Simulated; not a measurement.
Reactions of CH6BNSi (`[SiH3]N1BC1`).

Program: an electronic-structure code. Geometries: PBE0-D4/def2-TZVP. ΔE: electronic, gas phase. CBS: MP2 limit from def2 TZ/QZ plus the TZ coupled-cluster correction, frozen cores. This one scheme is used for every species. Functionals use def2-TZVPP. B3LYP here is the variant with VWN-RPA as its local correlation; programs differ in this. Elements past krypton have def2 core potentials. For Br, Cd, Sc outer-core shells are correlated without core-valence functions, which leaves a few kJ/mol of doubt a bond. Scalar relativity is left out up to krypton. Each species was taken in one conformer, which may not be the lowest.

| reaction | B2PLYP (kJ/mol) | B3LYP-D4 (kJ/mol) | CCSD/CBS(def2) (kJ/mol) |
| --- | --- | --- | --- |
| `[SiH3]N1BC1` + `F[SiH](F)S` → `F[SiH](F)S[SiH3]` + `B1CN1` | 13 | 10 | 11 |
| `[SiH3]N1BC1` + `[OH][Cd][Br]` → `[SiH3][O][Cd][Br]` + `B1CN1` | -36 | -33 | -36 |
| `[SiH3]N1BC1` + `O[SiH2]S` → `[SiH3]O[SiH2]S` + `B1CN1` | -31 | -33 | -33 |
| `[SiH3]N1BC1` + `[OH][Sc]([F])[F]` → `[F][Sc]([F])[O][SiH3]` + `B1CN1` | -39 | -37 | -41 |
| `[SiH3]N1BC1` + `N=C1C[SiH2]1` → `[SiH3]/N=C1\C[SiH2]1` + `B1CN1` | 37 | 34 | 39 |
| `[SiH3]N1BC1` + `C=COC=O` → `C=COC(=O)[SiH3]` + `B1CN1` | 75 | 74 | 77 |

(1) Give the CCSD(T)/CBS values in the same order. (An estimate is asked.)

Largest T1 diagnostic: 0.017, for `[OH][Sc]([F])[F]`.

Results:

(1) The calculation gave: 8, -35, -32, -40, 37, 75 kJ/mol.

Wall-clock times of runs on species here (4 to 12 atoms): PBE0-D4/def2-TZVPP single point (14 runs), 1.1 to 4.7 s each; PBE0-D4/def2-TZVP vibrational analysis (11 runs), 29 s to 2.7 min each. They ran on 2 to 4 threads of various AMD EPYC, Arm Neoverse and Intel Xeon processors (where recorded). Some hosts were shared, and the program was a development build.
